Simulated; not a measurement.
Reactions of CH$_{5}$ClFNSi, SMILES `NC(F)[SiH2]Cl`.

Isolated molecules relaxed with PBE0-D4/def2-TZVP; ΔE leaves out vibrations. CBS: MP2 limit from def2 TZ/QZ plus the TZ coupled-cluster correction, frozen cores. This one scheme is used for every species. DFT in def2-TZVPP. For Ge outer-core shells are correlated without core-valence functions, which leaves a few kJ/mol of doubt a bond. Scalar relativity is left out up to krypton. One conformer a species, not always the lowest.

```
                                                    reaction  HF/CBS(def2) (kcal/mol)  PBE0-D4 (kcal/mol)
            `NC(F)[SiH2]Cl` + CH₃OH → `NC(F)CO` + `[SiH3]Cl`                     -5.9                -3.4
   `NC(F)[SiH2]Cl` + `N[SiH2]N` → `N[SiH2]N[SiH2]Cl` + `NCF`                    -26.6               -22.5
         `NC(F)[SiH2]Cl` + SiH₄ → `NC([SiH3])[SiH2]Cl` + H–F                     -4.7               -11.5
                   `NC(F)[SiH2]Cl` + H₂ → `NC[SiH2]Cl` + H–F                    -20.1               -18.0
                         `NC(F)[SiH2]Cl` → `NCF` + `[SiH]Cl`                     36.2                43.1
                   `NC(F)[SiH2]Cl` + H₂ → `NCF` + `[SiH3]Cl`                    -18.1                -9.9
         `NC(F)[SiH2]Cl` + SiH₄ → `FC([SiH3])[SiH2]Cl` + NH₃                     -2.0                -3.8
`NC(F)[SiH2]Cl` + `[SH][GeH3]` → `Cl[SiH2][S][GeH3]` + `NCF`                    -21.4               -21.5
 `NC(F)[SiH2]Cl` + `CO[SiH2]N` → `CO[SiH2]N[SiH2]Cl` + `NCF`                    -26.0               -22.1
                  `NC(F)[SiH2]Cl` + H₂ → `NC(F)[SiH3]` + HCl                     15.5                18.3
```

Problem. Give the CCSD(T)/CBS values in the same order. (An estimate is asked.)

Solution. The program gave: -4.0, -23.5, -13.5, -20.0, 41.1, -10.0, -5.1, -21.7, -23.3, 18.6 kcal/mol.

Largest T1 diagnostic: 0.013, for `[SiH]Cl`.

Wall-clock times of runs on species here (2 to 14 atoms): PBE0-D4/def2-TZVPP single point (21 runs), 0.05 to 5.5 s each on 2 to 4 threads, plus one NVIDIA H100 GPU for one of the runs; PBE0-D4/def2-TZVP vibrational analysis (15 runs), 0.15 s to 2.5 min each on 2 to 4 threads. They ran on various AMD EPYC, Arm Neoverse and Intel Xeon processors (where recorded). Some hosts and some GPUs were shared, and the program was a development build.
